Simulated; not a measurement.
Kinetic energies: the exact non-interacting value of the Kohn-Sham orbitals and orbital-free approximations, in hartree. Species: Hs+ [Rn] 5f14 6d5 7s2; Be+ [He] 2s1; Fr+ [Rn]. Method: non-relativistic Kohn-Sham, exchange-only PBE, spin-polarised, spherical densities, point nucleus; computed with a radial shooting solver on a logarithmic mesh with Libxc functionals. Every spin shell is full or empty, so the densities are truly spherical. Functionals are evaluated on that one density, not self-consistently.

| functional | Hs+ | Be+ | Fr+ |
|---|---|---|---|
| exact | 37551.8 | 14.2456 | 22474.2 |
| Thomas-Fermi | 35983 | 12.809 | 21468 |
| von Weizsacker | 12012 | 13.654 | 7733.5 |
| TF + vW | 47995 | 26.463 | 29201 |
| TF + vW/9 | 37318 | 14.326 | 22327 |
| TF + vW/5 | 38386 | 15.540 | 23015 |
| LC94 | 37568 | 14.298 | 22483 |
| APBEK | 37573 | 14.292 | 22488 |
| revAPBEK | 37617 | 14.412 | 22517 |
| Perdew 92 | 37320 | 14.329 | 22329 |
| Thakkar | 37233 | 14.332 | 22297 |
| Pearson | 37272 | 13.677 | 22295 |
| LKT | 42894 | 22.321 | 25941 |
| PG1 | 41705 | 21.262 | 25175 |
| DePristo-Kress | 37479 | 14.218 | 22433 |
| Ernzerhof | 37385 | 14.721 | 22372 |

Cost: 3 timed runs behind this needed 0.07 to 0.33 s of wall time each, on one thread (processor not recorded).
